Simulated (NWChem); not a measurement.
```
              SMILES   formula  geometry optimised at
-  -----------------  --------  ---------------------
A    [OH2]->[Ag][SH]    AgH3SO    PBE-D3(BJ)/def2-SVP
B        [F][Ca][SH]     CaHSF          PBE0/def2-SVP
C     Cl[Si](Cl)(O)F  SiHOCl2F    PBE-D3(BJ)/def2-SVP
D  C[N+]#[C-]->[CuH]   C2H4CuN          PBE0/def2-SVP
```

### Question
Rank by dipole moment, lowest first, as NWChem gives it at PW6B95/def2-SVP; def2 core potentials past Kr. Flexible species stand in one conformer each, which need not be the lowest.

### Answer
C (1.86 D), B (4.18 D), A (7.29 D), D (8.40 D)
